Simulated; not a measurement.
Results of a calculation; reference values are marked as such.
All-electron atom: Nd XLIV in [Ne] 3s1 3p5 3d1 (not the ground configuration). Level of theory: Dirac Kohn-Sham, PBEsol, spin-unpolarised, spherical densities, finite nucleus; open shells fill j = l - 1/2 first; Fermi nuclear charge, rms radius 4.9123 fm (a radial shooting solver on a logarithmic mesh with Libxc functionals).

Normalised radial functions P(r) = r R(r) (large component), r in bohr:

r,3s1/2,3p1/2,3d5/2
0.002422,0.4143,0.0421,0.0001
0.002731,0.4519,0.0494,0.0002
0.003079,0.4916,0.0581,0.0003
0.003444,0.5302,0.0678,0.0004
0.003883,0.5728,0.0800,0.0006
0.004378,0.6163,0.0946,0.0008
0.004936,0.6598,0.1121,0.0011
0.005521,0.6996,0.1313,0.0016
0.006225,0.7402,0.1557,0.0022
0.007019,0.7771,0.1847,0.0031
0.007914,0.8085,0.2190,0.0044
0.008923,0.8320,0.2593,0.0062
0.009981,0.8445,0.3032,0.0084
0.01125,0.8450,0.3576,0.0117
0.01269,0.8290,0.4205,0.0163
0.01431,0.7928,0.4925,0.0225
0.016,0.7376,0.5681,0.0304
0.01804,0.6525,0.6582,0.0418
0.02034,0.5376,0.7570,0.0571
0.02293,0.3910,0.8629,0.0776
0.02586,0.2123,0.9734,0.1048
0.02892,0.0184,1.0769,0.1380
0.03261,-0.2140,1.1830,0.1839
0.03677,-0.4637,1.2764,0.2430
0.04146,-0.7180,1.3476,0.3183
0.04637,-0.9445,1.3836,0.4056
0.05228,-1.1553,1.3775,0.5200
0.05895,-1.3092,1.3118,0.6583
0.06646,-1.3800,1.1738,0.8215
0.07494,-1.3434,0.9539,1.0090
0.08382,-1.1955,0.6708,1.2030
0.0945,-0.9068,0.2875,1.4249
0.1066,-0.4892,-0.1648,1.6513
0.1201,0.0336,-0.6603,1.8672
0.1344,0.5782,-1.1288,2.0433
0.1515,1.1662,-1.5937,2.1855
0.1708,1.6913,-1.9720,2.2599
0.1926,2.0859,-2.2189,2.2498
0.2172,2.2976,-2.3035,2.1459
0.2429,2.3087,-2.2285,1.9662
0.2739,2.1314,-2.0003,1.6995
0.3088,1.8035,-1.6613,1.3826
0.3482,1.3947,-1.2704,1.0509
0.3894,1.0069,-0.9126,0.7594
0.4391,0.6432,-0.5829,0.4937
0.495,0.3674,-0.3345,0.2915
0.5582,0.1853,-0.1703,0.1544
0.6293,0.0814,-0.0759,0.0723
0.7039,0.0329,-0.0312,0.0314
0.7936,0.0106,-0.0102,0.0111
0.8948,0.0028,-0.0028,0.0033
1.009,0.0006,-0.0006,0.0008
1.128,0.0001,-0.0001,0.0002
1.272,0.0000,0.0000,0.0000
1.435,0.0000,0.0000,0.0000

3s1/2: eigenvalue -3679.6 eV, 2 radial nodes at r = 0.0292, 0.119 bohr, <r> = 0.244 bohr, 90 % of the charge inside 0.355 bohr. 3p1/2: eigenvalue -3549.1 eV, 1 radial node at r = 0.102 bohr, <r> = 0.231 bohr, 90 % of the charge inside 0.344 bohr. 3d5/2 (empty): eigenvalue -3194.8 eV, 0 radial nodes, <r> = 0.212 bohr, 90 % of the charge inside 0.323 bohr.

Cost: the run behind this took 0.11 s of wall time on one thread (processor not recorded).
